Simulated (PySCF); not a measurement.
PySCF input:

```python
from pyscf import gto, scf, dft

mol = gto.M(
    atom='''
    C     1.21632433   -0.06610190   -0.33003638
    C    -0.01604231   -0.01371774    0.04003491
    O    -1.16868300    0.10870740    0.20657606
    H     2.14777190   -0.39074138    0.08740038
    ''',
    basis='def2-tzvpd',
    charge=0,
    spin=1,
    verbose=4,
)

mf = dft.UKS(mol, xc='bp86').density_fit(auxbasis='def2-universal-jkfit')
mf.grids.level = 3
mf.conv_tol = 1e-9
mf.max_cycle = 100
mf.max_memory = 1500
mf.kernel()
if not mf.converged:
    mf = mf.newton()
    mf.kernel(mf.make_rdm1())
for _ in range(2):
    mo, _, stable, _ = mf.stability(return_status=True)
    if stable:
        break
    mf.kernel(mf.make_rdm1(mo, mf.mo_occ))
mf.analyze()
```

Question: What final total energy does it print?

Answer: -151.99342 Eh (BP86/def2-TZVPD).
